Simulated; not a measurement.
All-electron atom: Fr18+ in [Xe] 4f14 5d1 (the NIST ground configuration). Method: Dirac Kohn-Sham, PBE, spin-unpolarised, spherical densities, finite nucleus; open shells fill j = l - 1/2 first; Fermi nuclear charge, rms radius 5.6951 fm; computed with a radial shooting solver on a logarithmic mesh with Libxc functionals.

Radial electron density D(r) = 4 pi r^2 rho(r):

| r (bohr) | D(r) (e/bohr) |
|---|---|
| 0.001133 | 20.28 |
| 0.001298 | 24.34 |
| 0.001487 | 29.08 |
| 0.001703 | 34.58 |
| 0.001936 | 40.48 |
| 0.002218 | 47.57 |
| 0.002541 | 55.50 |
| 0.002911 | 64.21 |
| 0.003336 | 73.60 |
| 0.003821 | 83.47 |
| 0.004343 | 92.93 |
| 0.004976 | 102.8 |
| 0.005701 | 112.0 |
| 0.006531 | 120.0 |
| 0.007483 | 126.1 |
| 0.008573 | 130.0 |
| 0.009744 | 131.2 |
| 0.01116 | 130.0 |
| 0.01279 | 126.6 |
| 0.01465 | 122.0 |
| 0.01679 | 117.8 |
| 0.01908 | 115.7 |
| 0.02186 | 117.0 |
| 0.02504 | 123.1 |
| 0.02869 | 133.6 |
| 0.03287 | 146.5 |
| 0.03766 | 158.3 |
| 0.0428 | 165.0 |
| 0.04904 | 164.5 |
| 0.05618 | 156.3 |
| 0.06437 | 143.9 |
| 0.07375 | 133.9 |
| 0.08449 | 132.2 |
| 0.09603 | 139.5 |
| 0.11 | 151.6 |
| 0.126 | 158.6 |
| 0.1444 | 152.0 |
| 0.1654 | 132.0 |
| 0.188 | 109.9 |
| 0.2154 | 95.18 |
| 0.2468 | 95.48 |
| 0.2828 | 104.6 |
| 0.324 | 109.3 |
| 0.3712 | 100.7 |
| 0.4218 | 81.95 |
| 0.4833 | 59.32 |
| 0.5537 | 41.82 |
| 0.6344 | 31.24 |
| 0.7268 | 24.44 |
| 0.8327 | 18.05 |
| 0.9464 | 11.80 |
| 1.084 | 6.136 |
| 1.242 | 2.507 |
| 1.423 | 0.7846 |
| 1.63 | 0.1821 |
| 1.868 | 0.03028 |
| 2.123 | 0.003999 |
| 2.432 | 0.0003134 |

D(r) has 4 maxima, at r = 0.00974, 0.0456, 0.127, 0.319 bohr, and minima at 0.0195, 0.0805, 0.230 bohr, inside which lie 2.05, 10.92, 30.25 electrons.

Timing: the run behind this took 0.12 s on one thread (processor not recorded).
